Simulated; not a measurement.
Reactions of CH₈GeO₂Si, SMILES `O[SiH](O)[CH2][GeH3]`.

Gas-phase electronic energies from the program, PBE0-D4/def2-TZVP geometries. CCSD(T)/CBS adds triple-zeta CCSD(T) − MP2 to the extrapolated MP2 energy (def2 sets, frozen cores). This one scheme is used for every species. DFT in def2-TZVPP. For Ge outer-core shells are correlated without core-valence functions, which leaves a few kJ/mol of doubt a bond. Scalar relativity is left out up to krypton. One conformer a species, not always the lowest. Close contacts that the SMILES don't draw, and that count in the energies: Cl···Al 2.53 Å in `[AlH2][SiH2][SiH2]Cl`.

```csv
reaction,PBE-D4 (kJ/mol),r2SCAN-D4 (kJ/mol),CCSD(T)/CBS(def2) (kJ/mol)
`O[SiH](O)[CH2][GeH3]` + `O[SiH](Cl)Cl` → `O[SiH](O)[SiH](Cl)Cl` + `O[CH2][GeH3]`,218,245,250
`O[SiH](O)[CH2][GeH3]` + HCl → `O[SiH](O)CCl` + GeH₄,61,63,70
`O[SiH](O)[CH2][GeH3]` + `[NH2][GeH2][F]` → `[F][GeH2][NH][GeH3]` + `C[SiH](O)O`,-11,-14,-15
`O[SiH](O)[CH2][GeH3]` + `[OH][GeH3]` → `O[SiH](O)[O][GeH3]` + `[CH3][GeH3]`,-112,-125,-124
`O[SiH](O)[CH2][GeH3]` + `O[SiH](O)F` → `O[SiH](O)O[SiH](O)F` + `[CH3][GeH3]`,-115,-128,-126
`O[SiH](O)[CH2][GeH3]` + `C=CN[SiH2]Cl` → `C=C[N]([GeH3])[SiH2]Cl` + `C[SiH](O)O`,-13,-15,-19
`O[SiH](O)[CH2][GeH3]` + `C[SiH2]B(N)F` → `C[SiH2][SiH](O)O` + `NB(F)[CH2][GeH3]`,-10,-7,-5
`O[SiH](O)[CH2][GeH3]` + `[AlH2][SiH2][SiH2]Cl` → `[AlH2][SiH2][GeH3]` + `O[SiH](O)C[SiH2]Cl`,-17,-23,-22
`O[SiH](O)[CH2][GeH3]` + `CO[Si](C)(N)F` → `CO[Si](C)(F)[GeH3]` + `NC[SiH](O)O`,128,148,155
`O[SiH](O)[CH2][GeH3]` + `F[SiH2][AlH2]` → `F[SiH]([AlH2])[GeH3]` + `C[SiH](O)O`,-40,-35,-24
```

Largest T1 diagnostic: 0.012, for `F[SiH]([AlH2])[GeH3]`.

Wall-clock times of runs on species here (2 to 15 atoms): PBE0-D4/def2-TZVPP single point (28 runs), 0.2 to 14 s each on 2 to 4 threads, plus one NVIDIA H100 GPU for 8 of the runs; PBE0-D4/def2-TZVP vibrational analysis (16 runs), 1.5 s to 4.8 min each on 2 to 4 threads, plus one NVIDIA H100 GPU for 2 of the runs. They ran on various AMD EPYC, Arm Neoverse and Intel Xeon processors (where recorded). Some hosts and some GPUs were shared, so the times are rough. The program was a development build.
